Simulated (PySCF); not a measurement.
## Computed structure and properties of [Tm(CN)3]−

System: [Tm(CN)3]− (singlet in the valence; each metal's 4f electrons, 13 of them, lie in its core potential, out of spins and levels); start: template (D3h). Method: PySCF 2.14.0, RKS PBE0, Tm lcecp-0-SVP with ECP59, C def2-SVP, N def2-SVP; non-relativistic Hamiltonian with scalar-relativistic core potentials where named; density fitting; no spin-orbit coupling.

Input of the relaxation:

```python
mol = gto.M(atom='''
Tm     0.00000    -0.00000     0.00000
C      2.55548    -0.00000    -0.00000
N      3.72551    -0.00000    -0.00000
C     -1.27774     2.21311     0.00000
N     -1.86276     3.22639     0.00000
C     -1.27774    -2.21311    -0.00000
N     -1.86276    -3.22639    -0.00000''',
    basis={'Tm': 'lcecp-0-SVP', 'C': 'def2-SVP', 'N': 'def2-SVP'},
    ecp={'Tm': 'lcecp-0-SVP'},
    charge=-1, spin=0)
mf = dft.RKS(mol, xc='PBE0')
mf.grids.atom_grid = (50, 194)  # f atoms: unpruned, at least (60, 302)
mf = mf.density_fit()  # fitting sets: Tm AutoAux, C def2-universal-JKFIT, N def2-universal-JKFIT
mf.conv_tol = 1e-08; mf.max_cycle = 55
mf.kernel(dm0)  # dm0: converged density of the start geometry
# quasi-Newton relaxation in Cartesian coordinates to a largest gradient under 0.00045 Eh/bohr, steps kept in the point group
```

Run from Python with OMP_NUM_THREADS=2; the lines above give its settings. Where DIIS fails, smearing, a level shift and second-order steps follow.
It took 18 s on 2 threads of Arm Neoverse V1 (shared host), from the converged density of the start.

Course of the relaxation:

```csv
step,energy above end (eV),largest force component within the symmetry (eV/Å)
0,0.0003,0.130
1,0.0003,0.153
2,0.0000,0.013
3,0.0000,0.004
```

Relaxed geometry (D3h):

```xyz
7

Tm    0.0000    0.0000    0.0000
C     2.5534    0.0000    0.0000
N     3.7224    0.0000    0.0000
C    -1.2767    2.2113    0.0000
N    -1.8612    3.2237    0.0000
C    -1.2767   -2.2113    0.0000
N    -1.8612   -3.2237    0.0000
```

```tsv
contact	Å
Tm1–C2 (CN)	2.553
Tm1–C4 (CN)	2.553
Tm1–C6 (CN)	2.553
```

On the finer grid (75, 302):

```yaml
HOMO: not given (4f levels lie in the core)
LUMO: not given (4f levels lie in the core)
Dipole_about_the_centre_of_mass: 0.00 D
Set_of_Mulliken_populations_of_Tm1_outside_the_core_potential: s 2.31, p 6.33, d 0.60, f 0.01
D3_BJ_dispersion_energy_not_in_the_energies: -0.137 eV
```

| atom | Mulliken (e) | Löwdin (e) | spin (e) |
| --- | --- | --- | --- |
| Tm1 | 0.74 | 0.36 | 0.00 |
| C2 | -0.32 | -0.29 | 0.00 |
| N3 | -0.26 | -0.16 | 0.00 |
| C4 | -0.32 | -0.29 | 0.00 |
| N5 | -0.26 | -0.16 | 0.00 |
| C6 | -0.32 | -0.29 | 0.00 |
| N7 | -0.26 | -0.16 | 0.00 |

The 4f levels lie in the core potential and are missing. Their spin isn't counted.

On the grid (50, 194), as all that follows. Harmonic modes: a minimum within the noise of the softest modes; lowest 41 cm⁻¹ (negative: unstable), highest 2263 cm⁻¹, zero-point energy 0.532 eV.

Taking off one CN (charge -1, singlet; the rest: singlet) in vacuum, both parts rigid, costs 3.74 eV; the small basis without counterpoise inflates it.

Rigid scan of CN along the line from its metal:

```csv
distance to C2 (Å),energy (eV)
2.25,0.377
2.35,0.147
2.45,0.032
2.55,0.000
2.65,0.027
2.75,0.094
2.95,0.302
3.25,0.686
3.65,1.193
4.15,1.724
```

One start shape was tried, so this needn't be the lowest isomer.

An lcecp potential fixes the number of 4f electrons, so in runs with it no electron can move into or out of that shell.
